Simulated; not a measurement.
Ds, configuration [Rn] 5f14 6d9 7s1 (a chosen configuration; the ground configuration is not known).

Method: Dirac Kohn-Sham, HCTH/407, spin-unpolarised, spherical densities, finite nucleus; open shells are shared between the two j in proportion to 2j + 1; Fermi nuclear charge, rms radius 6.05 fm (estimated from 0.836 A^(1/3) + 0.57 fm); computed with a radial shooting solver on a logarithmic mesh with Libxc functionals.

Energy parts (eV):
part                       energy
total                 -1226733.20
kinetic                1715144.57
electron-nucleus      -3364108.68
Hartree                 441220.26
exchange-correlation    -18989.35

Orbitals (lengths in bohr, moments of r in powers of bohr; r(90%) holds 90 % of the orbital's charge):
orbital  occ.  eigenvalue (eV)  r(90%)  small-component weight
1s1/2       2        -182145.0  0.0193                1.96e-01
2s1/2       2        -36690.34  0.0673                4.83e-02
2p1/2       2        -35740.48  0.0569                4.89e-02
2p3/2       4        -25959.70  0.0743                3.74e-02
3s1/2       2        -9776.501   0.164                1.69e-02
3p1/2       2        -9308.907   0.156                1.70e-02
3p3/2       4        -6953.739   0.188                1.36e-02
3d3/2       4        -6213.878   0.166                1.35e-02
3d5/2       6        -5801.311   0.175                1.28e-02
4s1/2       2        -2757.241   0.340                6.57e-03
4p1/2       2        -2528.920   0.337                6.50e-03
4p3/2       4        -1862.369   0.396                5.18e-03
4d3/2       4        -1504.538   0.393                4.95e-03
4d5/2       6        -1394.559   0.409                4.67e-03
4f5/2       6        -923.7119   0.392                4.32e-03
4f7/2       8        -891.5637   0.399                4.21e-03
5s1/2       2        -696.4451   0.662                2.46e-03
5p1/2       2        -595.2726   0.679                2.35e-03
5p3/2       4        -407.1605   0.798                1.82e-03
5d3/2       4        -259.1554   0.863                1.58e-03
5d5/2       6        -232.1837   0.901                1.47e-03
6s1/2       2        -117.9144    1.38                7.01e-04
6p1/2       2         -82.6320    1.49                6.06e-04
5f5/2       6         -59.2808    1.12                1.03e-03
5f7/2       8         -53.8669    1.15                9.89e-04
6p3/2       4         -45.7974    1.86                4.01e-04
7s1/2       1          -8.0605    3.96                8.98e-05
6d3/2     3.6          -7.5367    2.80                2.03e-04
6d5/2     5.4          -5.0669    3.15                1.67e-04
7p1/2       0          -2.3904    5.79                4.21e-05

The highest occupied level is 6d5/2 at -5.067 eV. Summed over all electrons, <r^2> = 79.41 bohr^2, which gives a Langevin (diamagnetic) susceptibility term of -62.9 x 10^-6 cm^3/mol. The electron density at the nucleus is 2.914e+07 e/bohr^3. The density falls to 0.001 e/bohr^3 at r = 4.45 bohr.

Time and hardware: the run behind this took 0.26 s on one thread (processor not recorded).
